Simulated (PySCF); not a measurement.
How methods differ on the ionisation energy of Db⁹³⁺

Db⁹³⁺ [Ne] 3s2 → Db⁹⁴⁺ [Ne] 3s1 [3s1/2^1, M_J = 1/2], as a difference of total energies. Computed with PySCF 2.14 in an even-tempered Gaussian basis (17 s from 44 bohr⁻², ratio 2.4; 15 p from 58 bohr⁻², ratio 2.4; 4 d from 180 bohr⁻², ratio 2.6; 4 f from 280 bohr⁻², ratio 2.6), with the two-component X2C-1e Hamiltonian. Correlated levels: 1s2 frozen; the 50 highest virtual spinors dropped. "Screened" scales the spin-orbit matrix elements by Boettger's factors to mimic the two-electron term; Breit and QED terms are absent.

```csv
method,ionisation energy (eV)
GHF (spin-free),16909.1
GMP2 (spin-free),16911.9
GHF (screened spin-orbit),16902.3
GMP2 (screened spin-orbit),16906.6
```

Q: How much does correlation contribute at GMP2 (screened spin-orbit)?

A: 16906.6 − (16902.3) = 4.3 eV, measured against GHF (screened spin-orbit).

Breit and QED terms and the two-electron picture change are absent.

For comparison: 16900 ± 400 eV (theoretical estimate listed by NIST; NIST Atomic Spectra Database, ionization energies).
